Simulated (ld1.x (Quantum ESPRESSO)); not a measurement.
Pseudopotential generation for americium (Am): ultrasoft, LDA (PZ), scalar-relativistic.

americium (Am), ultrasoft, made with ld1.x (Quantum ESPRESSO) 7.5 (LDA (PZ), scalar-relativistic). Core [Xe] 4f14 5d10, reference 5f7 6s2 6p6 6d0 7s0 7p0 (charge +2). Waves: 6s (bound): rcut 1.90, rcutus 2.05 bohr; 7s (bound, empty): rcut 1.90, rcutus 2.05 bohr; 6p (bound): rcut 2.20, rcutus 2.55 bohr; 7p (bound, empty): rcut 2.20, rcutus 2.55 bohr; 6d (bound, empty): rcut 2.60, rcutus 3.60 bohr; 6d channel at 0.2 Ry: rcut 2.60, rcutus 3.60 bohr; 5f (bound): rcut 1.05, rcutus 1.10 bohr; 5f channel at 0.05 Ry: rcut 1.05, rcutus 1.10 bohr. Local part: all-electron potential smoothed inside 2.95 bohr (lloc = -1). Core correction: none. Augmentation charge: built from norm-conserving waves at rcut, not smoothed further.

**Question.** Is the overlap operator S = 1 + Σ q|β⟩⟨β| positive definite (Bessel basis up to 400 Ry)?

**Answer.** No: its lowest eigenvalue is -419.632, in the d channel, so the generalised eigenproblem breaks down once the basis is large enough.

Test run stopped at test 1 of 9 (negative rho).

An occupied level of the Bessel-basis test differs from the generator's by 0.80 Ry, so cutoffs and ghosts were not judged. Its overlap operator is not positive definite in a basis up to 400 Ry (lowest eigenvalue d -419.63), so the file is unfit for use: the generalised eigenproblem breaks down once the basis is large enough, and its test numbers describe a broken file.

Run time: the calculation behind this took 1.7 s (wall time) on one thread (processor not recorded).
